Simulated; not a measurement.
A structure relaxed at r2SCAN-D4/def2-SVP, charge 0, singlet:

Cartesian coordinates in Å:
```
C -1.540 12.223 2.557
O -2.052 11.190 1.745
C -1.504 9.957 1.850
C -0.447 9.627 2.716
C 0.042 8.322 2.745
C -0.497 7.316 1.922
C 0.023 5.964 1.962
C 1.025 5.347 2.689
C 1.061 3.989 2.277
C 0.075 3.853 1.318
C -0.377 2.751 0.533
C -1.360 2.619 -0.432
C -1.330 1.265 -0.852
C -0.331 0.652 -0.118
C 0.174 -0.681 -0.082
C 1.167 -1.296 0.660
C 1.198 -2.650 0.242
C 0.223 -2.781 -0.731
C -0.222 -3.880 -1.523
C -1.187 -4.004 -2.507
C -1.156 -5.359 -2.919
C -0.179 -5.990 -2.170
C 0.319 -7.345 -2.120
C -0.194 -8.337 -2.982
C 0.279 -9.641 -2.936
C 1.290 -10.014 -2.023
C 1.739 -11.398 -2.024
F 1.152 -12.208 -2.929
C 2.660 -12.000 -1.244
F 3.349 -11.396 -0.296
F 2.976 -13.270 -1.345
C 1.808 -9.023 -1.160
C 1.331 -7.720 -1.210
O 0.387 -5.079 -1.319
O -0.400 -1.583 -0.929
O 0.250 1.555 0.724
O -0.553 5.047 1.128
C -1.558 7.666 1.057
C -2.052 8.962 1.021
H -0.473 12.417 2.345
H -2.122 13.122 2.320
H -1.654 11.991 3.631
H 0.000 10.377 3.371
H 0.865 8.084 3.424
H 1.661 5.818 3.435
H 1.720 3.199 2.629
H -2.015 3.414 -0.783
H -1.956 0.782 -1.598
H 1.788 -0.813 1.412
H 1.849 -3.445 0.599
H -1.829 -3.205 -2.873
H -1.781 -5.823 -3.680
H -0.977 -8.081 -3.702
H -0.132 -10.391 -3.613
H 2.590 -9.271 -0.442
H 1.744 -6.968 -0.534
H -1.992 6.902 0.408
H -2.873 9.239 0.355
```

Question: Give its formula, name or SMILES.

Answer: `COc1ccc(-c2ccc(-c3ccc(-c4ccc(-c5ccc(-c6ccc(C(F)=C(F)F)cc6)o5)o4)o3)o2)cc1`.

Question: Summarise the bond lengths by kind (pairs closer than 1.2 times the sum of covalent radii, bridged metal pairs left out).

Answer: 31 × C–C 1.35 to 1.46 Å; 10 × C–O 1.35 to 1.41 Å; 3 × C–F 1.31 to 1.35 Å; 19 × C–H 1.09 to 1.10 Å.

Single mean-field runs in def2-SVP are fitted with def2-universal-jkfit.

Run time: the r2SCAN-D4/def2-SVP relaxation behind this (58 atoms in its input) took 66 s of wall time on one NVIDIA H100 GPU, with 2 threads of AMD EPYC 7R13. The command was `dft run in.yaml --threads 2 --pin off --events-out ev --progress --plain --max-ram 32768MiB --backend cuda --devices 0, --max-vram 18GiB`. The host and GPU were shared, so the time is rough. The program was a development build.
